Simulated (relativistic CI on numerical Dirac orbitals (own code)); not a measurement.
Slater and spin-orbit integrals, Th⁸⁸⁺

Method of calculation: Dirac-Coulomb-Breit CI, KLI orbitals optimised for each configuration, QED by a radiative potential, unscaled Slater integrals (own radial code, finite nucleus).

Slater integrals F^k, G^k are unscaled and averaged over j, outside the closed core (none); ζ comes from projecting the Hamiltonian with its Breit term on Σ l·s of the shell.

- 1s2s: G^0(1s,2s) = 708100 cm⁻¹; <r>(1s) = 0.01397, <r^2>(1s) = 0.0002732, <r>(2s) = 0.05564, <r^2>(2s) = 0.003722 (bohr units).
- 1s2p: G^1(1s,2p) = 924810, ζ(2p) = 2.1116e+07 cm⁻¹; <r>(1s) = 0.01397, <r^2>(1s) = 0.0002731, <r>(2p) = 0.05062, <r^2>(2p) = 0.003154 (bohr units).
- 1s3s: G^0(1s,3s) = 181320 cm⁻¹; <r>(1s) = 0.01397, <r^2>(1s) = 0.0002728, <r>(3s) = 0.1315, <r^2>(3s) = 0.01989 (bohr units).

Averages of the first 10 configurations, taken without configuration mixing, which lowers the lowest level and can move excited configurations by several eV; other configurations of the list can lie among them:

```json
{"Configuration": "1s²", "Parity": "even", "States": "1", "Average energy above the lowest level (eV)": "1"}
{"Configuration": "1s2s", "Parity": "even", "States": "4", "Average energy above the lowest level (eV)": "91345"}
{"Configuration": "1s2p", "Parity": "odd", "States": "12", "Average energy above the lowest level (eV)": "94072"}
{"Configuration": "1s3s", "Parity": "even", "States": "4", "Average energy above the lowest level (eV)": "109460"}
{"Configuration": "1s3p", "Parity": "odd", "States": "12", "Average energy above the lowest level (eV)": "110269"}
{"Configuration": "1s3d", "Parity": "even", "States": "20", "Average energy above the lowest level (eV)": "110846"}
{"Configuration": "1s4s", "Parity": "even", "States": "4", "Average energy above the lowest level (eV)": "115613"}
{"Configuration": "1s4p", "Parity": "odd", "States": "12", "Average energy above the lowest level (eV)": "115949"}
{"Configuration": "1s4d", "Parity": "even", "States": "20", "Average energy above the lowest level (eV)": "116192"}
{"Configuration": "1s4f", "Parity": "odd", "States": "28", "Average energy above the lowest level (eV)": "116278"}
```

Cost: a run of the calculation behind this took 2.2 s of wall time on one thread (processor not recorded).
